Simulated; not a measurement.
Reaction (ligand exchange at a B–C bond): `SCBCl` + `BC(O)O` → `BC(O)OBCl` + CH₃SH

Gas-phase electronic energies from the program, PBE0-D4/def2-TZVP geometries. CCSD(T)/CBS is the MP2 limit (def2-TZVPP, def2-QZVPP) plus CCSD(T) − MP2 in def2-TZVPP, frozen cores. This one scheme is used for every species. DFT in def2-TZVPP. One conformer a species, not always the lowest. Close contacts that the SMILES don't draw, and that count in the energies: O···B 1.66 Å in `BC(O)O`; O···B 1.70 Å in `BC(O)OBCl`.

`SCBCl`:

```xyz
8

S     0.290   -1.791    0.182
C     0.394   -0.001   -0.056
B    -1.006    0.672    0.061
Cl   -1.124    2.403   -0.137
H     1.595   -2.065    0.028
H     0.811    0.241   -1.040
H     1.060    0.456    0.684
H    -2.020    0.084    0.279
```

`BC(O)O`:

Z-matrix (Å, degrees):
```
B
O 1 1.660
C 1 1.545 2 58.4
H 1 1.198 2 110.9 3 -111.3
H 1 1.193 2 109.5 3 112.4
H 2 0.964 1 109.3 3 100.8
O 3 1.348 1 121.9 2 99.2
H 3 1.091 1 122.3 2 -93.8
H 7 0.963 3 110.7 1 -158.6
```

`BC(O)OBCl`:

Z-matrix (Å, degrees):
```
B
O 1 1.704
C 1 1.545 2 54.7
H 1 1.196 2 110.2 3 110.6
H 1 1.190 2 108.5 3 -112.9
H 2 0.964 1 111.2 3 -100.0
O 3 1.378 1 122.0 2 -98.4
H 3 1.090 1 123.6 2 99.5
B 7 1.346 3 121.2 1 -172.8
Cl 9 1.745 7 118.3 3 179.8
H 9 1.195 7 122.0 3 0.5
```

CH₃SH:

Z-matrix (Å, degrees):
```
C
S 1 1.806
H 1 1.089 2 111.5
H 1 1.089 2 111.5 3 -123.8
H 1 1.090 2 106.2 3 118.1
H 2 1.342 1 97.1 3 61.9
```

| level | ΔE (kJ/mol) | difference from CCSD(T)/CBS |
| --- | --- | --- |
| LDA (SPW92) | -118.8 | 3.1 |
| PBE-D4 | -114.9 | 7.0 |
| PBE0-D4 | -118.0 | 3.9 |
| r2SCANh-D4 | -122.0 | -0.1 |
| CAM-B3LYP-D4 | -128.7 | -6.8 |
| ωB97X-V | -122.3 | -0.4 |
| BLYP | -124.4 | -2.5 |
| r2SCAN | -121.3 | 0.6 |
| r2SCAN0 | -122.7 | -0.8 |
| BHLYP | -130.6 | -8.7 |
| HF/def2-SVP | -139.2 | -17.3 |
| CCSD/def2-SVP | -136.3 | -14.4 |
| CCSD(T)/def2-SVP | -136.2 | -14.3 |
| HF/def2-QZVPP | -136.2 | -14.3 |
| SCS-MP2/def2-QZVPP | -125.2 | -3.3 |
| CCSD/CBS(def2) | -123.3 | -1.4 |
| CCSD(T)/CBS | -121.9 | 0 |

Q: What do rigid-rotor, harmonic-oscillator terms from PBE0-D4/def2-TZVP frequencies (298.15 K, 1 bar) make of the CCSD(T)/CBS value? (Best estimate.)

A: Computed: ΔZPE = +1.9 kJ/mol, ΔH = -119.8 kJ/mol, ΔS = -13 J/(mol·K), ΔG = -115.8 kJ/mol. Modes under 50 cm⁻¹ make the entropy rough.

Largest T1 diagnostic among the species: 0.013.

In def2-TZVPP, CCSD(T) changes the Hartree–Fock value by +11.7 kJ/mol (the triples alone add +1.4 kJ/mol) and MP2 changes it by +11.9 kJ/mol. From BLYP to BHLYP (50 % exact exchange), in def2-TZVPP and without D4, ΔE moves by −6.2 kJ/mol. At CCSD(T), def2-SVP lies −14.3 kJ/mol from the extrapolated value and def2-TZVPP −1.6 kJ/mol.

CCSD(T)/CBS has its own doubt, a few kJ/mol and more with outer-core shells, so smaller differences from it don't rank the levels.

Wall times of runs on species here (6 to 11 atoms): PBE-D4/def2-TZVPP single point (4 runs), 0.4 to 4.5 s each on 2 to 4 threads; CAM-B3LYP-D4/def2-TZVPP single point (4 runs), 0.45 to 6 s each on 2 to 4 threads; CCSD(T)/def2-SVP single point (4 runs), 0.2 to 3.8 s each on 2 to 4 threads; CCSD(T)/def2-QZVPP single point, 14 s on 4 threads; PBE0-D4/def2-TZVP relaxation (4 runs), 2.7 s to 2 min each on 2 to 4 threads; PBE0-D4/def2-TZVP vibrational analysis (4 runs), 7.5 s to 2.8 min each on 2 to 4 threads. They ran on various Arm Neoverse and Intel Xeon processors (where recorded). Some hosts were shared with other jobs. The program was a development build.
